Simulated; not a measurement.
S, configuration [Ne] 3s2 3p4 (the NIST ground configuration). All-electron calculation, Dirac Kohn-Sham, B86b exchange with PBE correlation, spin-unpolarised, spherical densities, finite nucleus; open shells fill j = l - 1/2 first; Fermi nuclear charge, rms radius 3.2611 fm. Program: a radial shooting solver on a logarithmic mesh with Libxc functionals.

Normalised radial functions P(r) = r R(r) (large component), r in bohr:

```
   r/bohr * 2s1/2, o 3s1/2, + 3p1/2 (the largest magnitude, 1.51, reaches the edge; | marks zero, & curves that meet)
 0.005819                             +o *
 0.007456                             +o  *
 0.009479                             + o  *
  0.01215                             + o   *
  0.01557                             + o    *
  0.01979                             +  o     *
  0.02536                             +  o      *
  0.03249                             |+  o       *
  0.04164                             |+  o       *
  0.05294                             |+  o        *
  0.06784                             | + o       *
  0.08693                             | +o     *
   0.1114                             |o +*
   0.1416                           *o|   +
   0.1815                   *      o  |    +
   0.2325           *           o     |     +
    0.298     *                o      |     +
   0.3788  *                   o      |    +
   0.4855    *                    o   | +
   0.6221         *                  +|o
   0.7908                *       +    |      o
    1.013                    +  *     |           o
    1.299                 +         * |              o
    1.664                +           *|             o
    2.116                 +           *          o
    2.711                    +        *      o
    3.474                       +     *  o
    4.452                          +  *o
    5.659                            +&
    7.252                             &
```

2s1/2: eigenvalue -211.75 eV, 1 radial node at r = 0.132 bohr, <r> = 0.479 bohr, 90 % of the charge inside 0.751 bohr. 3s1/2: eigenvalue -17.267 eV, 2 radial nodes at r = 0.129, 0.600 bohr, <r> = 1.69 bohr, 90 % of the charge inside 2.58 bohr. 3p1/2: eigenvalue -7.072 eV, 1 radial node at r = 0.578 bohr, <r> = 2.06 bohr, 90 % of the charge inside 3.28 bohr.

Cost: the run behind this took 0.08 s on one thread of Intel Xeon Platinum 8488C. The host was shared with other jobs.
